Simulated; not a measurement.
Correlation energies of `Cc1cccc2cccnc12` by basis set

```xyz
20

C    -1.108   -2.129    1.181
C    -1.025   -0.864    0.393
C    -2.137   -0.271   -0.148
C    -2.059    0.922   -0.891
C    -0.854    1.531   -1.096
C     0.319    0.961   -0.560
C     1.593    1.536   -0.733
C     2.686    0.928   -0.185
C     2.497   -0.264    0.540
N     1.334   -0.832    0.725
C     0.239   -0.243    0.190
H    -0.716   -1.988    2.190
H    -0.499   -2.913    0.725
H    -2.140   -2.476    1.247
H    -3.106   -0.736    0.001
H    -2.965    1.355   -1.300
H    -0.782    2.451   -1.666
H     1.688    2.456   -1.301
H     3.681    1.341   -0.297
H     3.355   -0.764    0.985
```

Total charge 0; spin multiplicity 1. The structure was optimised at the PBE0-D4/def2-TZVP level. Frozen core, restricted reference. CBS rows extrapolate triple and quadruple zeta; past MP2 they add the triple-zeta difference.

```json
{"basis": "def2-SVP", "HF (Eh)": "-438.06243", "MP2 corr.": "-1.46082", "CCSD corr.": "-1.51633", "(T)": "-0.06917", "CCSD(T) total": "-439.64793"}
{"basis": "def2-TZVPP", "HF (Eh)": "-438.53941", "MP2 corr.": "-1.77370", "CCSD corr.": "-1.80090", "(T)": "-0.09911", "CCSD(T) total": "-440.43942"}
{"basis": "def2-QZVPP", "HF (Eh)": "-438.55737", "MP2 corr.": "-1.88638", "CCSD corr.": "–", "(T)": "–", "CCSD(T) total": "–"}
{"basis": "CBS(def2)", "HF (Eh)": "-438.55985", "MP2 corr.": "-1.96986", "CCSD corr.": "-1.99706", "(T)": "as TZ", "CCSD(T) total": "-440.65602"}
```

Wall-clock times of runs on this molecule (20 atoms): PBE0-D4/def2-TZVPP single point, 3.9 s; CCSD(T)/def2-SVP single point, 7 s; MP2/def2-QZVPP single point, 13 s; CCSD(T)/def2-TZVPP single point, 44 s. They ran on one NVIDIA H100 GPU, with 4 threads of AMD EPYC 7R13. The hosts and some GPUs were shared, and the program was a development build.
